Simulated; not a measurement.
Reactions of C$_{3}$H$_{7}$B (`BC1CC1`).

Calculated with an electronic-structure code (gas phase, PBE0-D4/def2-TZVP geometries, no zero-point term in ΔE). CCSD(T)/CBS adds triple-zeta CCSD(T) − MP2 to the extrapolated MP2 energy (def2 sets, frozen cores). This one scheme is used for every species. Functionals use def2-TZVPP. Each species was taken in one conformer, which may not be the lowest.

```json
{"reaction": "`BC1CC1` + `O[SiH3]` → `BO[SiH3]` + `C1CC1`", "MP2/CBS(def2) (kJ/mol)": "-105", "B2PLYP (kJ/mol)": "-114", "PBE0-D4 (kJ/mol)": "-106"}
{"reaction": "`BC1CC1` + `CCN` → `BNCC` + `C1CC1`", "MP2/CBS(def2) (kJ/mol)": "-126", "B2PLYP (kJ/mol)": "-132", "PBE0-D4 (kJ/mol)": "-129"}
{"reaction": "`BC1CC1` + H–F → `FC1CC1` + BH₃", "MP2/CBS(def2) (kJ/mol)": "138", "B2PLYP (kJ/mol)": "112", "PBE0-D4 (kJ/mol)": "119"}
{"reaction": "`BC1CC1` + `CC(O)F` → `BOC(C)F` + `C1CC1`", "MP2/CBS(def2) (kJ/mol)": "-103", "B2PLYP (kJ/mol)": "-111", "PBE0-D4 (kJ/mol)": "-103"}
{"reaction": "`BC1CC1` + `CN[SiH2]N` → `BN[SiH2]NC` + `C1CC1`", "MP2/CBS(def2) (kJ/mol)": "-109", "B2PLYP (kJ/mol)": "-114", "PBE0-D4 (kJ/mol)": "-112"}
{"reaction": "`BC1CC1` + `CB(N)N` → `BNB(C)N` + `C1CC1`", "MP2/CBS(def2) (kJ/mol)": "-100", "B2PLYP (kJ/mol)": "-105", "PBE0-D4 (kJ/mol)": "-103"}
{"reaction": "`BC1CC1` + `C[SiH3]` → `C[SiH2]C1CC1` + BH₃", "MP2/CBS(def2) (kJ/mol)": "30", "B2PLYP (kJ/mol)": "38", "PBE0-D4 (kJ/mol)": "38"}
{"reaction": "`BC1CC1` + `C[O][AlH][NH2]` → `B[NH][AlH][O]C` + `C1CC1`", "MP2/CBS(def2) (kJ/mol)": "-92", "B2PLYP (kJ/mol)": "-93", "PBE0-D4 (kJ/mol)": "-99"}
```

Task: Give the CCSD(T)/CBS values in the same order. (An estimate is asked.)

Result: Computed: -108, -127, 125, -106, -111, -103, 32, -94 kJ/mol.

Largest T1 diagnostic: 0.013, for `B[NH][AlH][O]C`.

Wall-clock times of runs on species here (2 to 15 atoms): PBE0-D4/def2-TZVPP single point (19 runs), 0.15 to 10 s each; PBE0-D4/def2-TZVP vibrational analysis (14 runs), 1.2 s to 3.9 min each. They ran on 2 to 4 threads of various AMD EPYC, Arm Neoverse and Intel Xeon processors (where recorded). Some hosts were shared, and the program was a development build.
